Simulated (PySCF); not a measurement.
Input for PySCF:
```python
from pyscf import gto, scf, dft, solvent

mol = gto.Mole()
mol.atom = '''
    P    -0.00000000   -0.00000000   -1.02596745
    P     0.00000000    0.00000000    0.87502950
    H     0.00000000    0.00000000    2.26406917
'''
mol.basis = '6-31g'
mol.charge = 1
mol.verbose = 4
mol.build()

mf = dft.RKS(mol)
mf.xc = 'b3lyp'
mf = mf.PCM()
mf.with_solvent.method = 'C-PCM'
mf.with_solvent.eps = 4.7113
mf.kernel()
```

Q: Estimate the Mulliken (on the basis functions themselves) charges in atom order that B3LYP/6-31G, C-PCM(chloroform) (PySCF) returns for this input.

A: P1 0.56, P2 0.21, H3 0.23

Q: What number of basis functions does B3LYP/6-31G, C-PCM(chloroform) give?

A: 28

Q: Estimate the HOMO-LUMO gap that B3LYP/6-31G, C-PCM(chloroform) returns for this input.

A: 5.27 eV

Q: Predict the nuclear repulsion energy from B3LYP/6-31G, C-PCM(chloroform).

A: 70.7600 Eh

Q: Give the HOMO energy at the level B3LYP/6-31G, C-PCM(chloroform).

A: -10.59 eV
